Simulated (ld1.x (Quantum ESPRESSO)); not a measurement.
bromine (Br): TM pseudisation with PBE, scalar-relativistic reference atom.

ld1.x (Quantum ESPRESSO) 7.5 input, shortened:

```
&input
   title='Br', zed=35., rel=1, dft='PBE', iswitch=3,
   config='[Ar] 3d10 4s1.75 4p5.25'
 /
 &inputp
   pseudotype=2, tm=.true., lloc=-2, rcloc=1.55,
   nlcc=.true.
 /
2
4S  1  0   1.75   0.00  1.10  1.10  0.0
4P  2  1   5.25   0.00  1.80  1.80  0.0
 &test
   configts(1)='4s1.75 4p5.25'
 /
```

All-electron outer shells of the reference configuration (PBE, scalar-relativistic, ld1.x):

```json
{"shell": "3p", "level (eV)": "-173.89", "outermost node (bohr)": "0.21", "outermost maximum (bohr)": "0.48"}
{"shell": "3d", "level (eV)": "-67.11", "outermost node (bohr)": "–", "outermost maximum (bohr)": "0.43"}
{"shell": "4s", "level (eV)": "-20.34", "outermost node (bohr)": "0.67", "outermost maximum (bohr)": "1.41"}
{"shell": "4p", "level (eV)": "-8.01", "outermost node (bohr)": "0.70", "outermost maximum (bohr)": "1.66"}
```

What the tests gave:

```json
{
  "Cutoffs needed": "100 Ry and 200 Ry (the cutoffs (Ry, on a coarse ladder) from which the occupation-weighted sum of valence levels, in a spherical-Bessel basis at the reference potential, stays within 10 and 1 mRy of its value at 400 Ry)",
  "Ghost test": "no extra level below or beside the all-electron valence levels (s, p, d, f tested) (spherical-Bessel basis up to 400 Ry, 20 bohr box)",
  "Largest excitation error": "-19 meV (all-electron minus pseudo) for 4s2 4p1, out of 7 test configurations"
}
```

Generation and tests took about 1.1 s on one core of a shared server CPU.
